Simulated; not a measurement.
A structure relaxed at PBE0-D4/def2-TZVP, charge 0, multiplicity 1:

| atom | x (Å) | y (Å) | z (Å) |
| --- | --- | --- | --- |
| F1 | 0.744 | 1.508 | -1.150 |
| C2 | 0.080 | 0.389 | -1.407 |
| Cl3 | -0.193 | 0.207 | -3.085 |
| C4 | -0.298 | -0.445 | -0.454 |
| Si5 | 0.058 | -0.135 | 1.348 |
| H6 | -0.833 | -1.331 | -0.771 |
| H7 | -0.546 | -1.247 | 2.125 |
| H8 | 1.521 | -0.100 | 1.601 |
| H9 | -0.534 | 1.153 | 1.791 |

Q: Give its formula and SMILES.

A: C2H4ClFSi, `F/C(Cl)=C\[SiH3]`.

Q: Point group (tolerance 0.08 Å, 0.16 Å for H)?

A: Cs.

Q: Summarise the bond lengths by kind.

A: 1 × C–F 1.327 Å; 1 × C–Cl 1.709 Å; 1 × C–C 1.321 Å; 1 × C–Si 1.863 Å; 1 × C–H 1.083 Å; 3 × H–Si 1.484 to 1.485 Å.

All numbers were calculated with an electronic-structure code.

Wall time of a run on this molecule (9 atoms): PBE0-D4/def2-TZVP relaxation, 20 s. It ran on 4 threads of Arm Neoverse V2. The host was shared, and the program was a development build.
